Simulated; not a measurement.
Input:

Input:
```yaml
crystal:
  periodic: [false, false, false]
  atoms:
    - {symbol: Cu, position_ang: [-0.00000000, -0.00000000, -0.77981385]}
    - {symbol: Cl, position_ang: [0.00000000, 0.00000000, 1.33027069]}
basis:
  gaussian:
    orbitals: def2-TZVPD
hamiltonian:
  xc: {name: PBE}
total_charge: 1
magnetization: {spin_polarized: true, initial_magnetization: 1}
output: {forces: true}
```

Task: Which total energy does the run end on?

Result: -2099.97705 Eh (PBE/def2-TZVPD). The basis has 94 functions.

The spin state was set by rule; other spins were not relaxed.
